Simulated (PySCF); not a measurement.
PySCF input (TPSS/def2-TZVPD):

```python
from pyscf import gto, scf, dft

mol = gto.M(
    atom='''
    Pb    0.00750872   -0.00447387    0.14975575
    F     0.92279409    1.61388422   -0.68259941
    F    -0.99120685   -1.57312230   -0.68184189
    ''',
    basis='def2-tzvpd',
    ecp='def2-tzvp',
    charge=1,
    spin=1,
    verbose=4,
)

mf = dft.UKS(mol, xc='tpss').density_fit(auxbasis='def2-universal-jkfit')
mf.grids.level = 3
mf.conv_tol = 1e-9
mf.max_cycle = 100
mf.max_memory = 1500
mf.kernel()
if not mf.converged:
    mf = mf.newton()
    mf.kernel(mf.make_rdm1())
for _ in range(2):
    mo, _, stable, _ = mf.stability(return_status=True)
    if stable:
        break
    mf.kernel(mf.make_rdm1(mo, mf.mo_occ))
mf.analyze()
```

Output:

```
ECP def2-tzvp not found for  F
PySCF version 2.14.0

[INPUT] verbose = 4
[INPUT] num. atoms = 3
[INPUT] num. electrons = 39
[INPUT] charge = 1
[INPUT] spin (= nelec alpha-beta = 2S) = 1
[INPUT] symmetry False subgroup None
[INPUT] Mole.unit = angstrom
[INPUT] Symbol           X                Y                Z      unit          X                Y                Z       unit  Magmom
[INPUT]  1 Pb     0.007508720000  -0.004473870000   0.149755750000 AA    0.014189424346  -0.008454389017   0.282997353079 Bohr   0.0
[INPUT]  2 F      0.922794090000   1.613884220000  -0.682599410000 AA    1.743828099467   3.049799172557  -1.289925937690 Bohr   0.0
[INPUT]  3 F     -0.991206850000  -1.573122300000  -0.681841890000 AA   -1.873109479293  -2.972770307446  -1.288494432356 Bohr   0.0

nuclear repulsion = 114.400398607835
number of shells = 46
number of NR pGTOs = 207
number of NR cGTOs = 136
basis = def2-tzvpd
ecp = def2-tzvp

******** <class 'pyscf.df.df_jk.DFUKS'> ********
method = DFUKS
initial guess = minao
damping factor = 0
level_shift factor = 0
DIIS = <class 'pyscf.scf.diis.CDIIS'>
diis_start_cycle = 1
diis_space = 8
diis_damp = 0
SCF conv_tol = 1e-09
SCF conv_tol_grad = None
SCF max_cycles = 100
direct_scf = False
number electrons alpha = 20  beta = 19
XC library pyscf.dft.libxc version 7.1.2
    S. Lehtola, C. Steigemann, M. J. T. Oliveira, and M. A. L. Marques,  SoftwareX 7, 1–5 (2018)
XC functionals = tpss
    J. Tao, J. P. Perdew, V. N. Staroverov, and G. E. Scuseria,  Phys. Rev. Lett. 91, 146401 (2003)
    J. P. Perdew, J. Tao, V. N. Staroverov, and G. E. Scuseria,  J. Chem. Phys. 120, 6898 (2004)
    J. Tao, J. P. Perdew, V. N. Staroverov, and G. E. Scuseria,  Phys. Rev. Lett. 91, 146401 (2003)
    J. P. Perdew, J. Tao, V. N. Staroverov, and G. E. Scuseria,  J. Chem. Phys. 120, 6898 (2004)
radial grids:
    Treutler-Ahlrichs [JCP 102, 346 (1995); DOI:10.1063/1.469408] (M4) radial grids

becke partition: Becke, JCP 88, 2547 (1988); DOI:10.1063/1.454033
pruning grids: <function nwchem_prune>
grids dens level: 3
symmetrized grids: False
atomic radii adjust function: <function treutler_atomic_radii_adjust>
small_rho_cutoff = 0
Set gradient conv threshold to 3.16228e-05
tot grids = 51752
init E= -360.700756809008
  alpha nocc = 20  HOMO = -0.762833707321519  LUMO = -0.608544422042812
  beta  nocc = 19  HOMO = -0.777208150125793  LUMO = -0.762833707321519

WARN: HOMO -0.762833707321519 >= LUMO -0.762833707321519

[...]
  beta  nocc = 19  HOMO = -0.580071918399443  LUMO = -0.510659295019238
  HOMO = -0.561017938613  LUMO = -0.510659295019  gap/eV = 1.37033
Extra cycle  E= -392.292758752154  delta_E= 1.88e-11  |g|= 8.47e-06  |ddm|= 1.03e-05
converged SCF energy = -392.292758752154  <S^2> = 0.75471016  2S+1 = 2.0047046
uhf_internal: lowest eigs of H = [0.95494213 0.95952294 0.96044459]
<class 'pyscf.df.df_jk.DFUKS'> wavefunction is stable in the internal stability analysis
**** SCF Summaries ****
Total Energy =                        -392.292758752153702
Nuclear Repulsion Energy =             114.400398607835413
One-electron Energy =                 -832.930768113976342
Two-electron Energy =                  326.237610753987212
Two-electron Coulomb Energy =          362.887335434753652
DFT Exchange-Correlation Energy =      -36.649724680766440
HOMO-LUMO gap [eV] =                     1.370328490262496
**** MO energy ****
                             alpha | beta                alpha | beta
MO #1   energy= -24.6580217220696  | -24.6456622956741  occ= 1 | 1
MO #2   energy= -24.6580176798613  | -24.6456587241779  occ= 1 | 1
MO #3   energy= -5.66866870610029  | -5.66690091054926  occ= 1 | 1
MO #4   energy= -3.53912347779994  | -3.53721840618086  occ= 1 | 1
MO #5   energy= -3.53578996858486  | -3.53389334389457  occ= 1 | 1
MO #6   energy= -3.52984321243008  | -3.52836195386988  occ= 1 | 1
MO #7   energy= -1.33475273332628  | -1.30833995223988  occ= 1 | 1
MO #8   energy= -1.32917600292774  | -1.30248484947503  occ= 1 | 1
MO #9   energy= -1.10477529192878  | -1.10166551300263  occ= 1 | 1
MO #10  energy= -1.10452247880555  | -1.10133085629361  occ= 1 | 1
MO #11  energy= -1.10025322238878  | -1.09746881080712  occ= 1 | 1
MO #12  energy= -1.09268718350441  | -1.08778145488354  occ= 1 | 1
MO #13  energy= -1.09169411467509  | -1.08573966355345  occ= 1 | 1
MO #14  energy= -0.767460445051789 | -0.747348361380261 occ= 1 | 1
MO #15  energy= -0.662552415226049 | -0.610734057129317 occ= 1 | 1
MO #16  energy= -0.599520081117467 | -0.5909967076582   occ= 1 | 1
MO #17  energy= -0.599226224346145 | -0.589017344643106 occ= 1 | 1
MO #18  energy= -0.589603772835136 | -0.58039041377588  occ= 1 | 1
MO #19  energy= -0.589211725537236 | -0.580071918399443 occ= 1 | 1
MO #20  energy= -0.561017938612597 | -0.510659295019238 occ= 1 | 0
MO #21  energy= -0.363022068324312 | -0.354000215391967 occ= 0 | 0
MO #22  energy= -0.327860252676114 | -0.316809843399465 occ= 0 | 0
MO #23  energy= -0.24586768490439  | -0.231586520327731 occ= 0 | 0
MO #24  energy= -0.156019897193588 | -0.151912888140878 occ= 0 | 0
MO #25  energy= -0.102654416104003 | -0.0984012844289556 occ= 0 | 0
MO #26  energy= -0.101563571306706 | -0.0974212045341236 occ= 0 | 0
MO #27  energy= -0.0856657855213568 | -0.0834934319169484 occ= 0 | 0
MO #28  energy= -0.0781772660621616 | -0.073884660353128 occ= 0 | 0
MO #29  energy= -0.0775743191995941 | -0.0721851868769582 occ= 0 | 0
MO #30  energy= -0.076633126626025 | -0.072171843966854 occ= 0 | 0
MO #31  energy= -0.0699626572419078 | -0.0677921213663484 occ= 0 | 0
MO #32  energy= -0.0620986104764406 | -0.0569759415049212 occ= 0 | 0
MO #33  energy= 0.000884153973371635 | 0.00445971452759046 occ= 0 | 0
MO #34  energy= 0.0175221675456128 | 0.0202429644892052 occ= 0 | 0
MO #35  energy= 0.0227361452841055 | 0.0246378104914003 occ= 0 | 0
MO #36  energy= 0.0286799654402628 | 0.0311611545217035 occ= 0 | 0
MO #37  energy= 0.029600011167803  | 0.0327668354487699 occ= 0 | 0
MO #38  energy= 0.0712801452354648 | 0.0742512730522601 occ= 0 | 0
MO #39  energy= 0.0734682592115201 | 0.0776820475592582 occ= 0 | 0
MO #40  energy= 0.0740965427775726 | 0.0781283296152058 occ= 0 | 0
MO #41  energy= 0.0827264170962817 | 0.0851635571760067 occ= 0 | 0
MO #42  energy= 0.0954153153203007 | 0.0987843047041874 occ= 0 | 0
MO #43  energy= 0.11807931503171   | 0.121768785650169  occ= 0 | 0
MO #44  energy= 0.119226813507316  | 0.122681390433983  occ= 0 | 0
MO #45  energy= 0.147608180935912  | 0.151104574568908  occ= 0 | 0
MO #46  energy= 0.222765807050354  | 0.226183101049009  occ= 0 | 0
MO #47  energy= 0.240575972348778  | 0.244662307651647  occ= 0 | 0
MO #48  energy= 0.247438186937958  | 0.248526123742899  occ= 0 | 0
MO #49  energy= 0.266734850213544  | 0.272319955580543  occ= 0 | 0
MO #50  energy= 0.282240863652568  | 0.284672646676436  occ= 0 | 0
MO #51  energy= 0.317006056358497  | 0.322676434943343  occ= 0 | 0
MO #52  energy= 0.320504182467176  | 0.326279763023743  occ= 0 | 0
MO #53  energy= 0.372682616069116  | 0.376581793280108  occ= 0 | 0
MO #54  energy= 0.392384940045119  | 0.397085825820743  occ= 0 | 0
MO #55  energy= 0.394123251092708  | 0.40049753169637   occ= 0 | 0
MO #56  energy= 0.403591409286479  | 0.409090774764407  occ= 0 | 0
MO #57  energy= 0.418473548384581  | 0.421558277559087  occ= 0 | 0
MO #58  energy= 0.463011714301384  | 0.467242837404793  occ= 0 | 0
MO #59  energy= 0.48999879151369   | 0.496483855789669  occ= 0 | 0
MO #60  energy= 0.490407841423536  | 0.497397412631627  occ= 0 | 0
MO #61  energy= 0.495056695640266  | 0.501172663170609  occ= 0 | 0
MO #62  energy= 0.509115056866412  | 0.513609961153561  occ= 0 | 0
MO #63  energy= 0.511327779451186  | 0.520354239441208  occ= 0 | 0
MO #64  energy= 0.526073089053347  | 0.531680059104916  occ= 0 | 0
MO #65  energy= 0.64400891868776   | 0.650985550691061  occ= 0 | 0
MO #66  energy= 0.684560197585092  | 0.690167251234274  occ= 0 | 0
MO #67  energy= 0.689021205362586  | 0.695234619782868  occ= 0 | 0
MO #68  energy= 0.700348452184633  | 0.70829687721349   occ= 0 | 0
MO #69  energy= 0.716336176398312  | 0.722541283713686  occ= 0 | 0
MO #70  energy= 0.74892489614729   | 0.759212970430404  occ= 0 | 0
MO #71  energy= 0.752278996516562  | 0.761778371465718  occ= 0 | 0
MO #72  energy= 0.775151852914342  | 0.781430845151856  occ= 0 | 0
MO #73  energy= 0.791630040227698  | 0.796103403482271  occ= 0 | 0
MO #74  energy= 0.798513448038825  | 0.804439013034988  occ= 0 | 0
MO #75  energy= 0.823081456837772  | 0.824939212230095  occ= 0 | 0
MO #76  energy= 0.856731337221174  | 0.867567469169818  occ= 0 | 0
MO #77  energy= 0.874687266046847  | 0.885383696500408  occ= 0 | 0
MO #78  energy= 1.08752362314961   | 1.0942668272055    occ= 0 | 0
MO #79  energy= 1.22159422823814   | 1.22921123419512   occ= 0 | 0
MO #80  energy= 1.72171947524962   | 1.72419493282463   occ= 0 | 0
MO #81  energy= 1.72602295926425   | 1.72852810040122   occ= 0 | 0
MO #82  energy= 1.8314365631332    | 1.83553454898354   occ= 0 | 0
MO #83  energy= 1.83624698993854   | 1.84118329866662   occ= 0 | 0
MO #84  energy= 1.8454135776848    | 1.85403913569339   occ= 0 | 0
MO #85  energy= 1.86943319980284   | 1.88024222763104   occ= 0 | 0
MO #86  energy= 1.94514934131935   | 1.95518937718547   occ= 0 | 0
MO #87  energy= 1.97678153560617   | 1.98088743142919   occ= 0 | 0
MO #88  energy= 1.98308135426955   | 1.98871762281181   occ= 0 | 0
MO #89  energy= 1.98417429687893   | 1.99097220900648   occ= 0 | 0
MO #90  energy= 1.99381341329876   | 1.99863223441071   occ= 0 | 0
MO #91  energy= 2.03098581891085   | 2.05101933051935   occ= 0 | 0
MO #92  energy= 2.06997902577125   | 2.08493494716122   occ= 0 | 0
MO #93  energy= 2.08018305239527   | 2.10145822242069   occ= 0 | 0
MO #94  energy= 2.1470908599856    | 2.16405457083023   occ= 0 | 0
MO #95  energy= 2.20813971707146   | 2.22296900230178   occ= 0 | 0
MO #96  energy= 2.24355616124054   | 2.26621326675826   occ= 0 | 0
MO #97  energy= 2.97693193864662   | 2.9910820461821    occ= 0 | 0
MO #98  energy= 3.03842617653791   | 3.05582014562861   occ= 0 | 0
MO #99  energy= 3.04659493938873   | 3.05890381314433   occ= 0 | 0
MO #100 energy= 3.0896924832053    | 3.10201532359123   occ= 0 | 0
MO #101 energy= 3.145313121836     | 3.16084802847348   occ= 0 | 0
MO #102 energy= 3.31038348428648   | 3.34881924504597   occ= 0 | 0
MO #103 energy= 3.41279956192526   | 3.44746069225431   occ= 0 | 0
MO #104 energy= 3.78813989641759   | 3.81078215651936   occ= 0 | 0
[...]
```
